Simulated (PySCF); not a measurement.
`C=[P@]12CC[C@H](CC1)C2`, C7H13P

Geometry:
```json
{"atom": "C1", "x (Å)": "2.796", "y (Å)": "-0.210", "z (Å)": "0.014"}
{"atom": "P2", "x (Å)": "1.112", "y (Å)": "-0.095", "z (Å)": "-0.188"}
{"atom": "C3", "x (Å)": "0.407", "y (Å)": "1.399", "z (Å)": "0.605"}
{"atom": "C4", "x (Å)": "-1.093", "y (Å)": "1.370", "z (Å)": "0.278"}
{"atom": "C5", "x (Å)": "-1.387", "y (Å)": "0.081", "z (Å)": "-0.508"}
{"atom": "C6", "x (Å)": "-1.287", "y (Å)": "-1.151", "z (Å)": "0.408"}
{"atom": "C7", "x (Å)": "0.195", "y (Å)": "-1.375", "z (Å)": "0.747"}
{"atom": "C8", "x (Å)": "-0.247", "y (Å)": "-0.058", "z (Å)": "-1.503"}
{"atom": "H9", "x (Å)": "3.175", "y (Å)": "-1.160", "z (Å)": "-0.359"}
{"atom": "H10", "x (Å)": "3.306", "y (Å)": "0.630", "z (Å)": "-0.453"}
{"atom": "H11", "x (Å)": "0.902", "y (Å)": "2.292", "z (Å)": "0.219"}
{"atom": "H12", "x (Å)": "0.618", "y (Å)": "1.345", "z (Å)": "1.675"}
{"atom": "H13", "x (Å)": "-1.363", "y (Å)": "2.229", "z (Å)": "-0.339"}
{"atom": "H14", "x (Å)": "-1.699", "y (Å)": "1.410", "z (Å)": "1.184"}
{"atom": "H15", "x (Å)": "-2.375", "y (Å)": "0.132", "z (Å)": "-0.974"}
{"atom": "H16", "x (Å)": "-1.690", "y (Å)": "-2.018", "z (Å)": "-0.118"}
{"atom": "H17", "x (Å)": "-1.884", "y (Å)": "-1.006", "z (Å)": "1.309"}
{"atom": "H18", "x (Å)": "0.420", "y (Å)": "-1.247", "z (Å)": "1.808"}
{"atom": "H19", "x (Å)": "0.544", "y (Å)": "-2.368", "z (Å)": "0.458"}
{"atom": "H20", "x (Å)": "-0.297", "y (Å)": "-0.978", "z (Å)": "-2.086"}
{"atom": "H21", "x (Å)": "-0.160", "y (Å)": "0.794", "z (Å)": "-2.178"}
```

Level of theory: PySCF, GIAO KT3/pcSseg-1 magnetisability, rotational g tensor and spin-rotation constants, non-relativistic, gas phase. Geometry: GFN2-xTB.

Question: Give the nuclear spin-rotation constants along the inertial axes (H = +C I·J) beside the isotropic shieldings.

Answer: Rotational constants 2.8098, 1.7266, 1.4759 GHz. A star marks the isotopologue with that one atom substituted, in its own axes.
| atom | isotope | Caa (kHz) | Cbb (kHz) | Ccc (kHz) | mean (kHz) | σ (ppm) |
| --- | --- | --- | --- | --- | --- | --- |
| P2 | 31P | 3.667 | 3.291 | 2.241 | 3.066 | 323.7 |
| H9 | 1H | -0.204 | -0.053 | -0.153 | -0.137 | 31.6 |
| H10 | 1H | -0.205 | -0.052 | -0.153 | -0.137 | 31.6 |
| H11 | 1H | -0.273 | 0.021 | -0.151 | -0.134 | 29.9 |
| H12 | 1H | -0.327 | -0.181 | 0.042 | -0.155 | 30.3 |
| H13 | 1H | -0.275 | -0.032 | -0.103 | -0.137 | 30.1 |
| H14 | 1H | -0.196 | -0.183 | -0.015 | -0.131 | 30.1 |
| H15 | 1H | 0.041 | -0.185 | -0.120 | -0.088 | 29.4 |
| H16 | 1H | -0.274 | -0.033 | -0.103 | -0.137 | 30.1 |
| H17 | 1H | -0.196 | -0.183 | -0.014 | -0.131 | 30.1 |
| H18 | 1H | -0.327 | -0.181 | 0.042 | -0.155 | 30.3 |
| H19 | 1H | -0.273 | 0.021 | -0.150 | -0.134 | 29.9 |
| H20 | 1H | -0.332 | -0.050 | -0.087 | -0.157 | 31.0 |
| H21 | 1H | -0.332 | -0.050 | -0.087 | -0.157 | 31.0 |
| C1 | 13C* | 0.386 | 0.179 | 0.154 | 0.240 | 187.4 |
| C3 | 13C* | 0.411 | 0.287 | 0.225 | 0.307 | 160.7 |
| C4 | 13C* | 0.506 | 0.270 | 0.229 | 0.335 | 154.3 |
| C5 | 13C* | 0.464 | 0.332 | 0.258 | 0.351 | 145.7 |
| C8 | 13C* | 0.480 | 0.295 | 0.280 | 0.351 | 146.2 |

For the geometry as given, no vibrational averaging.

Question: How do the rotational constants and the g tensor change when H9, H10, H11, H12, H13, H14, H15, H16, H17, H18, H19, H20, H21 are replaced by deuterium?

Answer: Constants 2.1999, 1.4301, 1.2243 GHz; g -0.0013, -0.0118, -0.0097, against -0.0016, -0.0142, -0.0117 before.

Timing: the PySCF run behind this (21 atoms in its input) needed 79 s of wall time on one thread of Arm Neoverse V1, with a peak memory of 0.78 GiB. The host was shared with other jobs.
